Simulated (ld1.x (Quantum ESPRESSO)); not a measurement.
How hard is this fermium ultrasoft potential?

fermium, ultrasoft, made with ld1.x (Quantum ESPRESSO) 7.5 (LDA (PZ), scalar-relativistic). Core [Xe] 4f14 5d10, reference 5f11 6s2 6p6 6d1 7s2 7p0. Waves: 6s (bound): rcut 1.60, rcutus 1.75 bohr; 7s (bound): rcut 1.60, rcutus 1.75 bohr; 6p (bound): rcut 2.10, rcutus 2.80 bohr; 7p (bound, empty): rcut 2.10, rcutus 2.80 bohr; 6d (bound): rcut 1.85, rcutus 2.55 bohr; 6d channel at 1.4 Ry: rcut 1.85, rcutus 2.55 bohr; 5f (bound): rcut 1.20, rcutus 1.30 bohr; 5f channel at -0.1 Ry: rcut 1.20, rcutus 1.30 bohr. Local part: all-electron potential smoothed inside 2.80 bohr (lloc = -1). Core correction: none. Augmentation charge: PSQ, inside the norm-conserving radii.

The pseudo-atom Hamiltonian at the reference potential is diagonalised in spherical Bessel functions j_l(qr) that vanish at 20 bohr, with q² up to the cutoff. All-electron valence levels (Ry): 6s -4.7447, 7s -0.3721, 6p -2.0851, 7p -0.0856, 6d -0.1311, 5f -0.7220.

Q: How do the lowest levels (Ry) of each channel move with the cutoff, and are there ghosts?

A:

```csv
cutoff (Ry),s #1,s #2,p #1,p #2,d #1,d #2,f #1,f #2,Σ f·Δε (mRy)
8,-4.5791,-0.3474,-2.0789,-0.0616,-0.1118,0.0566,0.0988,0.2110,9469.4
21,-4.7443,-0.3724,-2.0852,-0.0854,-0.1316,0.0550,0.0987,0.2104,9031.5
45,-4.7447,-0.3728,-2.0852,-0.0858,-0.1317,0.0549,-0.3066,0.0990,4570.6
80,-4.7447,-0.3728,-2.0852,-0.0858,-0.1317,0.0549,-0.7194,0.0989,30.3
140,-4.7447,-0.3728,-2.0852,-0.0858,-0.1317,0.0549,-0.7219,0.0989,2.6
260,-4.7447,-0.3728,-2.0852,-0.0858,-0.1317,0.0549,-0.7221,0.0989,0.1
400,-4.7447,-0.3728,-2.0852,-0.0858,-0.1317,0.0549,-0.7221,0.0989,0.0
```

Result: no extra level below or beside the all-electron valence levels (s, p, d, f tested); 10 mRy is reached at 120 Ry and 1 mRy at 200 Ry.

Run time: the calculation behind this needed 5.2 s on one thread (processor not recorded).
